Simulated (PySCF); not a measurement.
C9H9N.
Atom-mapped SMILES: `[CH3:1][CH2:2][C@@:3]12[CH:4]=[CH:5][C@@H:6]1[C:7]([C:8]#[N:9])=[CH:10]2` (hydrogens: H11, H12, H13 on C1; H14, H15 on C2; H16 on C4; H17 on C5; H18 on C6; H19 on C10)

Theory: PySCF, PBE0-D3(BJ)/def2-SVP geometry optimisation, gas phase.

(1) Give the optimised bond lengths and angles.

Answers

(1) 
| bond | length (Å) |
| --- | --- |
| C1–C2 | 1.520 |
| C2–C3 | 1.515 |
| C3–C4 | 1.528 |
| C4=C5 | 1.340 |
| C5–C6 | 1.517 |
| C6–C7 | 1.526 |
| C7–C8 | 1.418 |
| C8≡N9 | 1.161 |
| C7=C10 | 1.347 |
| C3–C6 | 1.569 |
| C3–C10 | 1.523 |
| C1–H11, C1–H12, C1–H13 | 1.101 |
| C2–H14 | 1.105 |
| C2–H15 | 1.103 |
| C4–H16 | 1.093 |
| C5–H17 | 1.092 |
| C6–H18 | 1.099 |
| C10–H19 | 1.093 |

Bonds in one row agree within 0.01 Å and their mean is given. A selection of angles:
| angle | degrees |
| --- | --- |
| C2–C1–H11 | 111.3 |
| H11–C1–H12 | 107.6 |
| C1–C2–C3 | 114.0 |
| C1–C2–H14 | 110.0 |
| C1–C2–H15 | 110.2 |
| C3–C2–H14 | 108.0 |
| C3–C2–H15 | 108.4 |
| H14–C2–H15 | 105.9 |
| C2–C3–C4 | 120.4 |
| C2–C3–C6 | 122.9 |
| C2–C3–C10 | 118.1 |
| C4–C3–C6 | 85.3 |
| C4–C3–C10 | 114.9 |
| C6–C3–C10 | 86.0 |
| C3–C4–C5 | 94.3 |
| C3–C4–H16 | 131.7 |
| C5–C4–H16 | 133.9 |
| C4–C5–C6 | 94.3 |
| C4–C5–H17 | 133.9 |
| C6–C5–H17 | 131.7 |
| C5–C6–C7 | 116.3 |
| C5–C6–H18 | 119.9 |
| C7–C6–H18 | 117.9 |
| C3–C6–C5 | 86.1 |
| C3–C6–C7 | 85.6 |
| C3–C6–H18 | 121.5 |
| C6–C7–C8 | 131.4 |
| C6–C7–C10 | 94.3 |
| C8–C7–C10 | 134.2 |
| C7–C8–N9 | 178.5 |
| C7–C10–H19 | 133.2 |
| C3–C10–C7 | 94.1 |
| C3–C10–H19 | 132.7 |

Dihedral angles: C1–C2–C3–C4 -44° (synclinal); C2–C3–C4–C5 125° (anticlinal); C3–C4–C5–C6 1° (synperiplanar); C4–C5–C6–C7 83° (synclinal); C5–C6–C7–C8 94° (anticlinal); C6–C7–C10–C3 -1° (synperiplanar); C2–C3–C6–C5 -123° (anticlinal); C2–C3–C10–C7 -124° (anticlinal).

The 10 C–C bonds span 1.340 Å (C4=C5, drawn double) to 1.569 Å (C3–C6, drawn single), a spread of 0.229 Å. Of the pairs four or more bonds apart, C4···H13 is among the closest relative to their van der Waals radii: 2.81 Å, 97 % of the sum of Bondi's values. The 4-membered ring C3–C4–C5–C6 has internal angles of 85.3° to 94.3°; it is planar, 0.00 Å rms from its mean plane, widest ring torsion 1°. The 4-membered ring C3–C6–C7–C10 has internal angles of 85.6° to 94.3°; it is planar, 0.01 Å rms from its mean plane, widest ring torsion 1°.

Point group: C1 (no symmetry element, even within 0.4 Å). Whether it is a minimum is left open (no frequencies). The numbers are those of one conformer.

Cost: the PBE0-D3(BJ)/def2-SVP geometry optimisation behind this (19 atoms in its input) took 2.4 min (wall time) on one thread of AMD EPYC 7R43, with a peak memory of 0.77 GiB. The host was shared with other jobs, which can slow a run.
